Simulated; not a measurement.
A set of 12 reactions (group exchange), with CCSD(T)/CBS values in kJ/mol:

| reaction | ΔE |
| --- | --- |
| `CCc1cccc(C(=O)O)c1` + `Brc1ccccc1` → `O=C(O)c1ccccc1Br` + `CCc1ccccc1` | 28.3 |
| `CC1[SiH2][SiH2]1` + `C[BH][AlH][F]` → `C[BH][Al]([CH3])[F]` + `C1[SiH2][SiH2]1` | -56.9 |
| `[SiH3]BS[SiH3]` + CH₄ → `CBS[SiH3]` + SiH₄ | -12.9 |
| `C[NH][Zr]([Cl])([Cl])[Cl]` + `B[CH2][AlH2]` → `B[CH2][AlH][CH3]` + `[NH2][Zr]([Cl])([Cl])[Cl]` | -77.6 |
| `O[Si](F)([SiH3])S` + `C=N` → `N=C[Si](O)(F)[SiH3]` + H₂S | 67.8 |
| `C[S][Al]([F])[SiH3]` + `C=C` → `C=[CH][Al]([F])[SiH3]` + CH₃SH | 101.5 |
| `B/C(N)=[CH]/[SnH3]` + `FC[SiH3]` → `BC(F)[SiH3]` + `N/C=[CH]/[SnH3]` | 7.0 |
| `CC[Se]BF` + CH₄ → `C[Se]BF` + `CC` | 15.4 |
| `[NH2][Ga]([OH])[OH]` + `C=CCCC` → `[CH3][Ga]([NH2])[OH]` + `C=CCCO` | 99.1 |
| `[SiH3][O][Hf]([Cl])([Cl])[Cl]` + `C#N` → `N#C[SiH3]` + `[OH][Hf]([Cl])([Cl])[Cl]` | 73.2 |
| `CSC[SeH]` + `N[Si](O)(O)O` → `O[Si](O)(O)[SeH]` + `CSCN` | 33.1 |
| `CC[Se]BF` + `C[O][GeH]([F])[SH]` → `C[O][Ge]([CH3])([F])[SH]` + `C[Se]BF` | -46.4 |

Computed with an electronic-structure code on PBE0-D4/def2-TZVP structures; ΔE is electronic, products minus reactants. CCSD(T)/CBS is the MP2 limit (def2-TZVPP, def2-QZVPP) plus CCSD(T) − MP2 in def2-TZVPP, frozen cores. This one scheme is used for every species. Double bonds are as drawn, so ΔE can hold a change between cis and trans. Functionals use def2-TZVPP. B3LYP here is the variant with VWN-RPA as its local correlation; programs differ in this. def2 core potentials past Kr. For Br, Ga, Ge, Hf, Se, Sn, Zr outer-core shells are correlated without core-valence functions, which leaves a few kJ/mol of doubt a bond. Scalar relativity is left out up to krypton. Each species was taken in one conformer, which may not be the lowest.

(1) Give the mean, mean absolute and largest difference (level minus CCSD(T)/CBS, kJ/mol) for: PBE-D4, r2SCAN-D4, ωB97X-V, ωB97M-V, r2SCAN, PBE0, B3LYP, HF/def2-TZVPP, CCSD/def2-TZVPP, HF/def2-QZVPP, MP2/def2-QZVPP, SCS-MP2/def2-QZVPP, HF/CBS(def2), CCSD/CBS(def2). (Best estimate.)

The largest T1 diagnostic in the set is 0.015, for `[NH2][Zr]([Cl])([Cl])[Cl]` (customary mark 0.02).

CCSD(T)/CBS is a level of theory with its own doubt, and the functionals carry their triple-zeta basis error, so these figures describe this set and don't rank the functionals.

## Answers

(1) The program gave:
```
             level  mean  mean absolute  largest
            PBE-D4  -3.2            4.8    -14.1
         r2SCAN-D4  -2.3            3.4     -9.0
           ωB97X-V  -1.9            3.2     -7.6
           ωB97M-V  -3.2            3.4     -8.9
            r2SCAN  -2.6            3.7     -9.5
              PBE0  -3.4            4.7    -11.4
             B3LYP  -2.4            3.3     -7.0
     HF/def2-TZVPP   1.6            6.5     12.4
   CCSD/def2-TZVPP   0.1            2.6     -4.8
     HF/def2-QZVPP   1.9            6.8     13.4
    MP2/def2-QZVPP   1.2            2.3      7.6
SCS-MP2/def2-QZVPP   1.9            3.2      9.0
      HF/CBS(def2)   1.9            6.9     13.6
    CCSD/CBS(def2)  -0.1            1.1     -2.0
```

Wall-clock times of runs on species here (3 to 21 atoms): PBE-D4/def2-TZVPP single point (45 runs), 0.2 to 17 s each on 2 to 4 threads, plus one NVIDIA H100 GPU for 9 of the runs; r2SCAN-D4/def2-TZVPP single point (45 runs), 0.45 to 18 s each on 2 to 4 threads, plus one NVIDIA H100 GPU for 9 of the runs; wB97X-V/def2-TZVPP single point (45 runs), 0.45 to 27 s each on 2 to 4 threads, plus one NVIDIA H100 GPU for 9 of the runs; CCSD(T)/def2-QZVPP single point (9 runs), 3.6 s to 4.8 min each on 2 to 4 threads, plus one NVIDIA H100 GPU for one of the runs; PBE0-D4/def2-TZVP relaxation (45 runs), 0.6 s to 2.3 min each on 2 to 4 threads, plus one NVIDIA H100 GPU for 11 of the runs; PBE0-D4/def2-TZVP vibrational analysis (30 runs), 1.7 s to 5.7 min each on 2 to 4 threads, plus one NVIDIA H100 GPU for 4 of the runs. They ran on various AMD EPYC, Arm Neoverse and Intel Xeon processors (where recorded). Some hosts and some GPUs were shared with other jobs. The program was a development build.
